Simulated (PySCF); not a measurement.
A series of derivatives of C[O][GeH3]

Parent skeleton `[CH3:1][O:2][GeH3:3]`; one hydrogen on atom 1 is replaced by X. Hydrogens on one atom are averaged.

- coordinates at the PBE0-D3(BJ)/def2-SVP level
- NMR shieldings at PBE0/pcSseg-1/GIAO
- program: PySCF 2.14
- no solvent model, one averaged value for each set of equivalent atoms, relativity neglected, one computed conformer

δ = σ(ref) − σ, references computed at the same level: TMS for ¹³C (σ = 184.41 ppm), ¹H (σ = 31.27 ppm); ¹⁷O (σ = 334.56 ppm) vs H2O; ⁷³Ge (σ = 1330.28 ppm) vs GeMe4.

Parent (X = H): C1 57.2, O2 -12.5, Ge3 -68.5, H(C1) 3.59, H(Ge3) 4.86 ppm. Effects are Δδ = δ(X) − δ(H), positive for deshielding.

Question: Order these by the shift of O2, most shielded first.
A. X = SO2CF3
B. X = tBu
C. X = OC2H5

Answer: A (+21.7 ppm), B (+29.6 ppm), C (+67.3 ppm).

Question: Order these by the shift of Ge3, most shielded first.
A. X = SO2CF3
B. X = tBu
C. X = OC2H5
D. X = SO2CH3

Answer: C (-29.6 ppm), B (-4.8 ppm), D (+18.5 ppm), A (+23.9 ppm).

Question: Order these by the shift of H(Ge3), most shielded first.
A. X = tBu
B. X = SO2CH3
C. X = OC2H5

Answer: C (-0.04 ppm), A (+0.10 ppm), B (+0.31 ppm).

Experimental scales use liquid or dissolved standards, which lie at an offset from isolated H2O (liquid H2O: subtract about 36 ppm).

Time and hardware: 5 timed runs behind this (PBE0/pcSseg-1 NMR shielding; inputs of 9 to 21 atoms) needed 9.5 to 71 s of wall time each (median 64 s), on one thread of various Arm Neoverse and Intel Xeon processors (where recorded). Some hosts were shared, so the times are rough.
